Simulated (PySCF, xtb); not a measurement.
C₆H₆O, SMILES O1CC(=C1)CC#C.

GFN2-xTB in xtb at its own geometry gives an orbital gap of 4.70 eV and a dipole moment of 1.67 D.

Geometry optimised at B3LYP-D3(BJ)/def2-SVP. This is a generated structure with no PubChem entry under its InChIKey; it may be hypothetical. The values are those of a single conformer.

Problem. What does HF/def2-TZVP (PySCF) give? (An estimate is asked for; the answer gives what the named calculation found.)

Solution. gap 12.76 eV (levels -9.19 and 3.57 eV), dipole 1.50 D.
